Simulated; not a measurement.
Reactions of C8H16 (`C[C@@H]1CCC[C@@H](C)C1`).

Isolated molecules relaxed with PBE0-D4/def2-TZVP; ΔE leaves out vibrations. CCSD(T)/CBS is the MP2 limit (def2-TZVPP, def2-QZVPP) plus CCSD(T) − MP2 in def2-TZVPP, frozen cores. This one scheme is used for every species, atoms too. Functionals use def2-TZVPP. B3LYP here is the variant with VWN-RPA as its local correlation; programs differ in this. Open shells (•) are unrestricted, without spin–orbit coupling. Spin–orbit coupling would lower the free atoms: a little for C. One conformer a species, not always the lowest.

```tsv
reaction	CCSD(T)/CBS(def2) (kJ/mol)
`C[C@@H]1CCC[C@@H](C)C1` → `C[C@H]1CC[C@@H](C)CC1`	?
`C[C@@H]1CCC[C@@H](C)C1` → `CC1CCCCC1` + `[CH2]` (triplet)	437
`C[C@@H]1CCC[C@@H](C)C1` → `CC1(C)CCCCC1`	-4
`C[C@@H]1CCC[C@@H](C)C1` → `CC(C)=CC(C)(C)C`	81
`C[C@@H]1CCC[C@@H](C)C1` → `C=CCCCCCC`	101
`C[C@@H]1CCC[C@@H](C)C1` → `CC[C@@H]1CCC[C@H]1C`	21
`C[C@@H]1CCC[C@@H](C)C1` → 8 C• + 16 H•	9852
`C[C@@H]1CCC[C@@H](C)C1` → `C=C(C)CC(C)(C)C`	?
`C[C@@H]1CCC[C@@H](C)C1` → `CCC1CCCCC1`	?
`C[C@@H]1CCC[C@@H](C)C1` → `C[C@@H]1CCCC[C@@H]1C`	3
```

Problem. Fill in the missing values. (Estimate.)

Solution. The program gave: `C[C@@H]1CCC[C@@H](C)C1` → `C[C@H]1CC[C@@H](C)CC1`: -0.2 kJ/mol; `C[C@@H]1CCC[C@@H](C)C1` → `C=C(C)CC(C)(C)C`: +75.0 kJ/mol; `C[C@@H]1CCC[C@@H](C)C1` → `CCC1CCCCC1`: +3.4 kJ/mol.

Largest T1 diagnostic: 0.011, for `[CH2]` (triplet).

Wall-clock times of runs on species here (3 to 24 atoms): PBE0-D4/def2-TZVP vibrational analysis, 1.9 s on 2 threads; CCSD(T)/def2-TZVPP single point (11 runs), 1 to 65 s each on 2 to 5 threads, plus one NVIDIA H100 GPU for 10 of the runs. The processor was AMD EPYC 7R13. The hosts and some GPUs were shared, so the times are rough. The program was a development build.
